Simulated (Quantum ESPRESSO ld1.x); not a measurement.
Results of a calculation; reference values are marked as such.
Cf LXII, configuration [Kr] 4d1. Code: ld1.x of Quantum ESPRESSO 7.5. Model: scalar-relativistic Kohn-Sham, revPBE, spin-unpolarised, spherical densities, point nucleus.

Normalised radial functions P(r) = r R(r), r in bohr:

r,3p,4d
0.0009635,0.0259,0.0001
0.001095,0.0316,0.0001
0.001235,0.0382,0.0002
0.001403,0.0467,0.0002
0.001595,0.0570,0.0003
0.001813,0.0696,0.0005
0.00206,0.0849,0.0007
0.002323,0.1022,0.0009
0.00264,0.1245,0.0013
0.003001,0.1514,0.0018
0.00341,0.1838,0.0025
0.003845,0.2201,0.0034
0.00437,0.2662,0.0047
0.004967,0.3210,0.0065
0.005645,0.3857,0.0091
0.006416,0.4617,0.0127
0.007234,0.5441,0.0172
0.008222,0.6448,0.0238
0.009345,0.7591,0.0328
0.01062,0.8869,0.0451
0.01197,1.0176,0.0605
0.01361,1.1661,0.0823
0.01547,1.3194,0.1114
0.01758,1.4702,0.1496
0.01998,1.6087,0.1992
0.02253,1.7154,0.2584
0.0256,1.7892,0.3372
0.0291,1.8027,0.4344
0.03308,1.7355,0.5512
0.03729,1.5816,0.6783
0.04238,1.3052,0.8299
0.04817,0.9049,0.9915
0.05475,0.3847,1.1517
0.06223,-0.2346,1.2933
0.07016,-0.8701,1.3887
0.07974,-1.5521,1.4241
0.09063,-2.1690,1.3620
0.103,-2.6473,1.1757
0.1161,-2.9137,0.8735
0.132,-2.9685,0.4172
0.15,-2.7870,-0.1506
0.1705,-2.4102,-0.7739
0.1938,-1.9131,-1.3720
0.2185,-1.4177,-1.8281
0.2483,-0.9351,-2.1250
0.2822,-0.5525,-2.1778
0.3208,-0.2887,-1.9902
0.3617,-0.1386,-1.6495
0.4111,-0.0546,-1.2039
0.4672,-0.0181,-0.7745
0.531,-0.0049,-0.4339
0.6035,-0.0011,-0.2082
0.6805,-0.0002,-0.0893
0.7734,0.0000,-0.0300
0.879,0.0000,-0.0081
0.999,0.0000,-0.0017
1.126,0.0000,-0.0003
1.28,0.0000,0.0000
1.455,0.0000,0.0000

3p: eigenvalue -8799.8 eV, 1 radial node at r = 0.0594 bohr, <r> = 0.138 bohr, 90 % of the charge inside 0.205 bohr. 4d: eigenvalue -3915.7 eV, 1 radial node at r = 0.145 bohr, <r> = 0.277 bohr, 90 % of the charge inside 0.403 bohr.

Cost: the calculation behind this took 0.89 s of wall time on one thread of Intel Xeon at 2.6 GHz. The host was shared with other jobs.
